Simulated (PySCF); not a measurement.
**Ionisation energy of Ac⁷⁸⁺ by level of theory**

Ac⁷⁸⁺ [Ne] 3s1 [3s1/2^1, M_J = 1/2] → Ac⁷⁹⁺ [Ne], as a difference of total energies. All numbers are calculated (PySCF 2.14, the two-component X2C-1e Hamiltonian, in an uncontracted even-tempered set (17 s from 31 bohr⁻², ratio 2.4; 14 p from 41 bohr⁻², ratio 2.4; 4 d from 130 bohr⁻², ratio 2.6; 4 f from 190 bohr⁻², ratio 2.6)). Correlated levels: 1s2 frozen; the 44 highest virtual spinors dropped. "Screened" scales the spin-orbit matrix elements by Boettger's factors to mimic the two-electron term; Breit and QED terms are absent.

| method | ionisation energy (eV) |
| --- | --- |
| GHF (spin-free) | 11212.9 |
| GMP2 (spin-free) | 11213.8 |
| GHF (screened spin-orbit) | 11210.8 |
| GMP2 (screened spin-orbit) | 11211.7 |

Breit and QED terms and the two-electron picture change are absent.

For comparison: 11200 ± 120 eV (theoretical estimate listed by NIST; NIST Atomic Spectra Database, ionization energies).
